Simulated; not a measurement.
Consider the formal hydrolysis of the Si–C bond: `C[SiH](Cl)CN` + H₂O → `C[SiH](O)Cl` + CH₃NH₂.

Program: an electronic-structure code. Geometries: PBE0-D4/def2-TZVP. ΔE: electronic, gas phase. CCSD(T)/CBS is the MP2 limit (def2-TZVPP, def2-QZVPP) plus CCSD(T) − MP2 in def2-TZVPP, frozen cores. This one scheme is used for every species. DFT in def2-TZVPP. B3LYP here is the variant with VWN-RPA as its local correlation; programs differ in this. Each species was taken in one conformer, which may not be the lowest.

`C[SiH](Cl)CN`:

Z-matrix (Å, degrees):
```
C
Si 1 1.859
H 1 1.092 2 111.0
H 1 1.092 2 110.7 3 120.2
H 1 1.094 2 110.3 3 -120.1
Cl 2 2.075 1 108.7 3 -60.2
C 2 1.873 1 112.0 3 57.8
H 2 1.483 1 111.5 3 -177.0
N 7 1.455 2 111.1 1 -175.4
H 7 1.103 2 108.6 1 -47.7
H 7 1.098 2 106.0 1 66.2
H 9 1.012 7 110.7 2 58.5
H 9 1.012 7 111.4 2 177.9
```

H₂O:

Cartesian coordinates in Å:
```
O 0.158 -0.320 0.155
H -0.361 -0.255 -0.650
H 0.203 0.576 0.495
```

`C[SiH](O)Cl`:

Z-matrix (Å, degrees):
```
C
Si 1 1.852
H 1 1.092 2 110.4
H 1 1.093 2 110.2 3 119.9
H 1 1.093 2 111.1 3 -119.8
O 2 1.636 1 113.3 3 -178.2
Cl 2 2.066 1 107.5 3 60.3
H 2 1.477 1 112.9 3 -58.5
H 6 0.958 2 118.5 1 -65.6
```

CH₃NH₂:

```xyz
7

C    -0.222    0.516   -0.082
N     0.129   -0.819    0.371
H     0.357    0.891   -0.939
H    -0.094    1.223    0.741
H    -1.279    0.539   -0.359
H     1.103   -0.859    0.643
H     0.007   -1.492   -0.375
```

(1) Is it downhill or uphill in electronic energy at CCSD(T)/CBS, and by how much? (Estimate.)

(2) What do these levels give: PBE-D4, r2SCAN-D4, B3LYP-D4, ωB97X-V, ωB97M-V, B2PLYP, MP2/def2-TZVPP, CCSD(T)/def2-TZVPP, HF/def2-QZVPP, SCS-MP2/def2-QZVPP, HF/CBS(def2), MP2/CBS(def2)? (An estimate is asked.)

Largest T1 diagnostic among the species: 0.010.

Answers

(1) The program gave: Downhill: ΔE = -25.4 kcal/mol.

(2) The program gave: PBE-D4 -23.8, r2SCAN-D4 -26.7, B3LYP-D4 -26.4, ωB97X-V -26.2, ωB97M-V -26.0, B2PLYP -27.9, MP2/def2-TZVPP -26.0, CCSD(T)/def2-TZVPP -26.0, HF/def2-QZVPP -31.7, SCS-MP2/def2-QZVPP -26.9, HF/CBS(def2) -31.7, MP2/CBS(def2) -25.4 kcal/mol.

In def2-TZVPP, CCSD(T) changes the Hartree–Fock value by +5.6 kcal/mol (the triples alone add +0.7 kcal/mol) and MP2 changes it by +5.5 kcal/mol. The D4 term adds +2.1 kcal/mol with B3LYP and +1.2 kcal/mol with PBE0; it sums over pairs of atoms, weighted by their polarisabilities, and B3LYP, whose exchange is more repulsive, gets the larger term.

Wall-clock times of runs on species here (3 to 13 atoms): CCSD(T)/def2-QZVPP single point, 1.4 s on 2 threads; PBE0-D4/def2-TZVPP single point (4 runs), 0.2 to 4.2 s each on 2 to 4 threads; r2SCAN-D4/def2-TZVPP single point (4 runs), 0.45 to 7 s each on 2 to 4 threads; wB97M-V/def2-TZVPP single point (4 runs), 0.55 to 17 s each on 2 to 4 threads; PBE0-D4/def2-TZVP vibrational analysis (3 runs), 0.8 s to 2.5 min each on 2 threads; CCSD(T)/def2-TZVPP single point (4 runs), 0.3 s to 3.6 min each on 2 to 4 threads. The processor was Arm Neoverse V2 (where recorded). Some hosts were shared with other jobs. The program was a development build.
